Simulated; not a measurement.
A set of 12 reactions (ligand exchange), with CCSD(T)/CBS values in kJ/mol:

| reaction | ΔE |
| --- | --- |
| `[OH][In]([OH])[SH]` + CH₃OH → `C[O][In]([OH])[OH]` + H₂S | 72.3 |
| `B[SiH]([GeH3])C=O` + `F[SiH]1CN1` → `F[SiH]1C[N]1[GeH3]` + `B[SiH2]C=O` | 5.9 |
| `[SiH3]C1[SiH2]N[SiH2]1` + `[OH][Cd][OH]` → `[OH][Cd][O][SiH3]` + `C1[SiH2]N[SiH2]1` | -86.1 |
| `CCO[Si](C)(F)F` + HI → `C[Si](F)(F)I` + `CCO` | 39.5 |
| `[SiH3]C1(S)CO1` + `[OH][Al]([Cl])[Br]` → `[SiH3][O][Al]([Cl])[Br]` + `SC1CO1` | -115.4 |
| `F[C@H]1C[C@@H]1[AlH2]` + `[SiH3][SeH]` → `[AlH2][Se][SiH3]` + `FC1CC1` | -129.6 |
| `[SiH3][SiH2][CH2][GaH2]` + `OBF` → `FBO[SiH2][SiH3]` + `[CH3][GaH2]` | -67.4 |
| `C[O][InH][CH3]` + `CCO` → `CC[O][InH][CH3]` + CH₃OH | -4.1 |
| `[F][InH][CH2]I` + HI → `[F][InH][I]` + `CI` | -154.8 |
| `[B]Cl` + H–F → `[B]F` + HCl | -103.6 |
| `C#C[SiH2][AlH2]` + `BO` → `BO[SiH2]C#C` + `[AlH3]` | -81.1 |
| `[SH][Ga]([Cl])[Cl]` + NH₃ → `[NH2][Ga]([SH])[Cl]` + HCl | 69.3 |

Gas-phase electronic energies from the program, PBE0-D4/def2-TZVP geometries. CCSD(T)/CBS adds triple-zeta CCSD(T) − MP2 to the extrapolated MP2 energy (def2 sets, frozen cores). Small cases extrapolate CCSD(T) itself. DFT in def2-TZVPP. B3LYP here is the variant with VWN-RPA as its local correlation; programs differ in this. def2 core potentials past Kr. For Br, Cd, Ga, Ge, I, In, Se outer-core shells are correlated without core-valence functions, which leaves a few kJ/mol of doubt a bond. Scalar relativity is left out up to krypton. Each species was taken in one conformer, which may not be the lowest.

(1) Give the mean, mean absolute and largest difference (level minus CCSD(T)/CBS, kJ/mol) for: PBE-D4, r2SCAN-D4, PBE0-D4, B3LYP-D4, B2PLYP, r2SCAN, B3LYP, HF/def2-TZVPP, MP2/def2-TZVPP, SCS-MP2/def2-TZVPP, MP2/def2-QZVPP, SCS-MP2/def2-QZVPP, HF/CBS(def2), MP2/CBS(def2). (An estimate is asked.)

The largest T1 diagnostic in the set is 0.017, for `[OH][Cd][OH]` (customary mark 0.02).

CCSD(T)/CBS is a level of theory with its own doubt, and the functionals carry their triple-zeta basis error, so these figures describe this set and don't rank the functionals.

Results:

(1) Computed: 
```json
{"level": "PBE-D4", "mean": "8.1", "mean absolute": "10.0", "largest": "28.9"}
{"level": "r2SCAN-D4", "mean": "1.9", "mean absolute": "3.9", "largest": "11.5"}
{"level": "PBE0-D4", "mean": "4.9", "mean absolute": "7.5", "largest": "20.3"}
{"level": "B3LYP-D4", "mean": "-0.3", "mean absolute": "3.8", "largest": "-8.3"}
{"level": "B2PLYP", "mean": "-2.5", "mean absolute": "5.0", "largest": "-11.2"}
{"level": "r2SCAN", "mean": "1.6", "mean absolute": "4.3", "largest": "11.4"}
{"level": "B3LYP", "mean": "-2.0", "mean absolute": "6.4", "largest": "-12.7"}
{"level": "HF/def2-TZVPP", "mean": "-13.7", "mean absolute": "21.1", "largest": "-35.6"}
{"level": "MP2/def2-TZVPP", "mean": "-1.1", "mean absolute": "2.5", "largest": "-7.3"}
{"level": "SCS-MP2/def2-TZVPP", "mean": "-3.7", "mean absolute": "5.6", "largest": "-14.4"}
{"level": "MP2/def2-QZVPP", "mean": "-1.6", "mean absolute": "2.2", "largest": "-8.1"}
{"level": "SCS-MP2/def2-QZVPP", "mean": "-4.2", "mean absolute": "4.8", "largest": "-12.8"}
{"level": "HF/CBS(def2)", "mean": "-14.7", "mean absolute": "21.6", "largest": "-38.0"}
{"level": "MP2/CBS(def2)", "mean": "-1.5", "mean absolute": "3.0", "largest": "-9.1"}
```

Wall-clock times of runs on species here (2 to 15 atoms): PBE-D4/def2-TZVPP single point (44 runs), 0.2 to 8 s each on 2 to 4 threads, plus one NVIDIA H100 GPU for 2 of the runs; B3LYP-D4/def2-TZVPP single point (44 runs), 0.25 to 10 s each on 2 to 4 threads, plus one NVIDIA H100 GPU for 2 of the runs; r2SCAN-D4/def2-TZVPP single point (44 runs), 0.45 to 11 s each on 2 to 4 threads, plus one NVIDIA H100 GPU for 2 of the runs; MP2/def2-QZVPP single point (32 runs), 1.9 to 47 s each on 2 to 4 threads, plus one NVIDIA H100 GPU for 3 of the runs; PBE0-D4/def2-TZVP relaxation (44 runs), 0.6 s to 2.5 min each on 2 to 4 threads, plus one NVIDIA H100 GPU for 3 of the runs; PBE0-D4/def2-TZVP vibrational analysis (37 runs), 1.2 s to 4.1 min each on 2 to 4 threads, plus one NVIDIA H100 GPU for one of the runs. They ran on various AMD EPYC, Arm Neoverse and Intel Xeon processors (where recorded). Some hosts and some GPUs were shared, and the program was a development build.
